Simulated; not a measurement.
Species: Mc I. Configuration: [Rn] 5f13.5 6d10 7p5.5 (fractional occupations, a model configuration). Calculated with a radial shooting solver on a logarithmic mesh with Libxc functionals: scalar-relativistic Kohn-Sham, PBE, spin-polarised, spherical densities, finite nucleus; open shells are filled with parallel spins first (spin-orbit coupling, left out, can overturn this in heavy ions); Fermi nuclear charge, rms radius 6.1 fm (estimated from 0.836 A^(1/3) + 0.57 fm).

Local quantities along the radius. ELF = 1/(1 + alpha^2) is the electron localisation function; alpha = (tau - tau_W)/tau_unif compares the Pauli kinetic energy density with that of the uniform gas (summed over spins). tau is taken from the large components.

r (bohr)     ELF    alpha
0.0007058  1.000  0.01289
0.0008216  1.000  0.01465
0.0009642  1.000  0.01693
0.001131   1.000  0.01979
0.001328   0.999  0.02344
0.001558   0.999  0.02817
0.001829   0.999  0.03445
0.002146   0.998  0.04294
0.002498   0.997  0.05403
0.002932   0.995  0.07048
0.00344    0.991  0.09448
0.004037   0.983   0.1305
0.004738   0.967   0.1859
0.00556    0.931   0.2728
0.006524   0.856   0.4094
0.007595   0.732   0.6050
0.008913   0.559   0.8880
0.01046    0.409    1.201
0.01227    0.337    1.403
0.0144     0.353    1.354
0.0169     0.450    1.105
0.01984    0.591   0.8318
0.02309    0.701   0.6527
0.0271     0.755   0.5693
0.0318     0.738   0.5963
0.03732    0.635   0.7589
0.0438     0.465    1.074
0.05139    0.353    1.355
0.06031    0.391    1.248
0.07021    0.539   0.9252
0.0824     0.671   0.7002
0.09669    0.682   0.6829
0.1135     0.547   0.9095
0.1332     0.367    1.313
0.1563     0.376    1.288
0.1834     0.567   0.8747
0.2135     0.692   0.6675
0.2505     0.663   0.7125
0.294      0.456    1.093
0.345      0.293    1.552
0.4049     0.433    1.145
0.4751     0.629   0.7674
0.5575     0.631   0.7647
0.6491     0.522   0.9574
0.7617     0.428    1.155
0.8939     0.465    1.072
1.049      0.565   0.8776
1.231      0.582   0.8472
1.445      0.486    1.029
1.695      0.350    1.361
1.973      0.293    1.554
2.316      0.351    1.360
2.718      0.493    1.013
3.189      0.600   0.8168
3.743      0.599   0.8179
4.392      0.485    1.030
5.154      0.288    1.573
6          0.117    2.751
7.041      0.028    5.860
8.263      0.004    15.14
9.697      0.000    48.58

On this mesh the ELF has minima near r = 0.012, 0.051, 0.13, 0.34, 0.76, 2.0 bohr, which separate the shells, and maxima near 0.027 (0.76), 0.097 (0.68), 0.21 (0.69), 0.56 (0.63), 1.2 (0.58), 3.2 (0.60).

Cost: the run behind this took 0.52 s of wall time on one thread (processor not recorded).
